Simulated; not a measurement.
Values are calculated unless marked as measured or tabulated.
All-electron atom: Cf30+ in [Xe] 4f14.

Code: a radial shooting solver on a logarithmic mesh with Libxc functionals. Model: scalar-relativistic Kohn-Sham, BLYP, spin-polarised, spherical densities, finite nucleus; Fermi nuclear charge, rms radius 5.84 fm (estimated from 0.836 A^(1/3) + 0.57 fm).

Energy parts (eV):
total: -885347.71
kinetic: 1072348.44
electron-nucleus: -2209042.87
Hartree: 264853.62
exchange-correlation: -13506.89

Orbitals (lengths in bohr, moments of r in powers of bohr; <r^-3> diverges for s and p1/2; r(90%) holds 90 % of the orbital's charge):
1s: occ. 2; eigenvalue (eV) -136367.4; r(90%) 0.0231; <r> 0.01240
2s: occ. 2; eigenvalue (eV) -26839.78; r(90%) 0.0815; <r> 0.05198
2p: occ. 6; eigenvalue (eV) -21940.48; r(90%) 0.0809; <r^-3> 62480; <r> 0.04934
3s: occ. 2; eigenvalue (eV) -7542.363; r(90%) 0.197; <r> 0.1342
3p: occ. 6; eigenvalue (eV) -6200.813; r(90%) 0.209; <r^-3> 15580; <r> 0.1399
3d: occ. 10; eigenvalue (eV) -5149.266; r(90%) 0.197; <r^-3> 1629; <r> 0.1276
4s: occ. 2; eigenvalue (eV) -2593.420; r(90%) 0.410; <r> 0.2873
4p: occ. 6; eigenvalue (eV) -2152.516; r(90%) 0.448; <r^-3> 4309; <r> 0.3113
4d: occ. 10; eigenvalue (eV) -1749.611; r(90%) 0.471; <r^-3> 419.4; <r> 0.3202
4f: occ. 14; eigenvalue (eV) -1339.998; r(90%) 0.470; <r^-3> 97.77; <r> 0.3078
5s: occ. 2; eigenvalue (eV) -1171.881; r(90%) 0.777; <r> 0.5569
5p: occ. 6; eigenvalue (eV) -1014.266; r(90%) 0.853; <r^-3> 1346; <r> 0.6097
5d: occ. 0; eigenvalue (eV) -856.9783; r(90%) 0.930; <r^-3> 127.7; <r> 0.6579
6s: occ. 0; eigenvalue (eV) -673.6750; r(90%) 1.30; <r> 0.9449

The highest occupied level is 5p at -1014.3 eV. The density falls to 0.001 e/bohr^3 at r = 1.40 bohr.

The run behind this took 0.26 s on one thread (processor not recorded).
